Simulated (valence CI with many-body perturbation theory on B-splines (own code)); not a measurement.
**Db⁷³⁺: calculated level list**

Method: valence CI with perturbative core correlation (CI+MBPT): four valence electrons over a frozen Dirac-Fock core [Ar] 3d10, a basis of 9 s, 9 p, 8 d, 6 f, 3 g, 1 h functions for each j, with the one-electron correlation potential Σ1, the two-electron term Σ2, the three-electron term Σ3, Breit, model QED; selected CI, second order for the rest, scaled by the run's own slope (own B-spline code, finite nucleus).

No measured spectrum was set against this ion. As an estimate, large intervals hold to a few tenths of a per cent, small ones and those within an open d or f shell to about a per cent.

Levels 1 to 33 of 33, with energies above the lowest level, (4s^2 4p1/2^2) J=0. "Leading %" is the weight of the configuration and term that name the level; weights of strongly mixed levels are sums over their largest components and can fall short, so below about 35 % the name and the second component can differ from the true leading terms, or belong to a minority configuration. In the jj column 3d3/2^4 stands for four electrons in 3d with j = 3/2. Lifetimes count E1, E2, E3, M1 and M2 decay at the calculated energies, and are blank where another channel may lead or the interval is too uncertain; long ones can be off by a factor of two.

```tsv
No.	Configuration	Term	J	E (eV)	Leading %	g	Lifetime	Second component	Leading jj
1	4s2 4p2	3P	0	0.0	68			32 % 4s2 4p2 1S	4s^2 4p1/2^2 (100 %)
2	4s2 4p2	3P	1	646.0	100	1.490	660 ps		4s^2 4p1/2 4p3/2 (100 %)
3	4s2 4p2	1D	2	652.6	66	1.156	3.48 ns	34 % 4s2 4p2 3P	4s^2 4p1/2 4p3/2 (100 %)
4	4s 4p3	3P°	2	835.0	49	1.502	12.4 ps	24 % 4s 4p3 5S°	4s 4p1/2^2 4p3/2 (99 %)
5	4s 4p3	1P°	1	857.8	30	1.116	113 fs	28 % 4s 4p3 3D°	4s 4p1/2^2 4p3/2 (94 %)
6	4s2 4p 4d	3F°	2	913.2	75	0.751	16.5 ps	20 % 4s2 4p 4d 1D°	4s^2 4p1/2 4d3/2 (100 %)
7	4s2 4p 4d	3D°	1	945.6	48	0.841	33.9 fs	30 % 4s2 4p 4d 1P°	4s^2 4p1/2 4d3/2 (94 %)
8	4s2 4p 4d	3P°	2	1053.7	47	1.280	567 fs	34 % 4s2 4p 4d 3D°	4s^2 4p1/2 4d5/2 (99 %)
9	4s2 4p 4d	3F°	3	1055.8	48	1.101	701 fs	30 % 4s2 4p 4d 1F°	4s^2 4p1/2 4d5/2 (100 %)
10	4s 4p2 4d	3D	1	1104.3	48	0.469	5.77 ps	34 % 4s 4p2 4d 5F	4s 4p1/2^2 4d3/2 (100 %)
11	4s 4p2 4d	3D	2	1111.2	30	1.106	5.65 ps	15 % 4s 4p2 4d 5F	4s 4p1/2^2 4d3/2 (99 %)
12	4s 4p2 4d	3D	3	1240.4	38	1.329	690 fs	17 % 4s 4p2 4d 5D	4s 4p1/2^2 4d5/2 (98 %)
13	4s 4p2 4d	3D	2	1253.7	26	1.038	637 fs	24 % 4s 4p2 4d 3F	4s 4p1/2^2 4d5/2 (99 %)
14	4s2 4p2	3P	2	1303.7	65	1.312	88.0 ps	33 % 4s2 4p2 1D	4s^2 4p3/2^2 (98 %)
15	4s2 4p2	1S	0	1319.1	67		145 ps	32 % 4s2 4p2 3P	4s^2 4p3/2^2 (99 %)
16	4s2 4p 4f	3G	3	1336.5	73	0.813	881 fs	19 % 4s2 4p 4f 1F	4s^2 4p1/2 4f5/2 (100 %)
17	4s2 4p 4f	3F	2	1348.1	45	0.882	912 fs	31 % 4s2 4p 4f 1D	4s^2 4p1/2 4f5/2 (98 %)
18	4s2 4p 4f	3D	3	1382.5	53	1.193	1.41 ps	30 % 4s2 4p 4f 3F	4s^2 4p1/2 4f7/2 (98 %)
19	4s2 4p 4f	3G	4	1383.2	42	1.073	1.81 ps	32 % 4s2 4p 4f 1G	4s^2 4p1/2 4f7/2 (100 %)
20	4s 4p3	3D°	2	1472.0	50	1.548	279 fs	47 % 4s 4p3 5S°	4s 4p1/2 4p3/2^2 (98 %)
21	4s 4p3	3D°	3	1487.2	97	1.314	338 fs		4s 4p1/2 4p3/2^2 (97 %)
22	4s 4p3	3P°	0	1496.2	95		151 fs	5 % 4s2 4p 4d 3P°	4s 4p1/2 4p3/2^2 (95 %)
23	4s 4p3	3P°	1	1510.0	38	1.302	85.0 fs	22 % 4s 4p3 3S°	4s 4p1/2 4p3/2^2 (95 %)
24	4s 4p3	1D°	2	1510.3	68	1.067	66.8 fs	13 % 4s 4p3 3D°	4s 4p1/2 4p3/2^2 (88 %)
25	4s 4p3	3S°	1	1514.0	32	1.330	51.0 fs	28 % 4s 4p3 3P°	4s 4p1/2 4p3/2^2 (99 %)
26	4s 4p2 4f	3F°	2	1529.4	42	0.664	498 fs	30 % 4s 4p2 4f 5G°	4s 4p1/2^2 4f5/2 (95 %)
27	4s 4p2 4f	3F°	3	1531.7	29	1.054	797 fs	14 % 4s 4p2 4f 3G°	4s 4p1/2^2 4f5/2 (97 %)
28	4s 4p2 4f	3F°	4	1571.1	40	1.246	1.61 ps	17 % 4s 4p2 4f 5D°	4s 4p1/2^2 4f7/2 (100 %)
29	4s 4p2 4f	3F°	3	1577.5	25	1.012	1.39 ps	23 % 4s 4p2 4f 3G°	4s 4p1/2^2 4f7/2 (98 %)
30	4s2 4p 4d	3D°	2	1586.6	49	1.050	37.9 fs	20 % 4s2 4p 4d 1D°	4s^2 4p3/2 4d3/2 (91 %)
31	4s2 4p 4d	3F°	3	1588.6	50	1.069	58.9 fs	38 % 4s2 4p 4d 1F°	4s^2 4p3/2 4d3/2 (98 %)
32	4s2 4p 4d	3P°	0	1589.7	95		47.8 fs	5 % 4s 4p3 3P°	4s^2 4p3/2 4d3/2 (95 %)
33	4s2 4p 4d	3P°	1	1589.9	53	1.085	45.2 fs	37 % 4s2 4p 4d 3D°	4s^2 4p3/2 4d3/2 (95 %)
```

The ionisation energy to 4s2 4p 2P°_1/2 of the next ion comes out as 6280.8 eV (NIST: 6280 ± 90 eV (theoretical)). All 33 levels together are meant to be complete up to 1652.1 eV.

The run behind this took 46 s (wall time) on one thread of Arm Neoverse V1. The host was shared, so the time is rough.
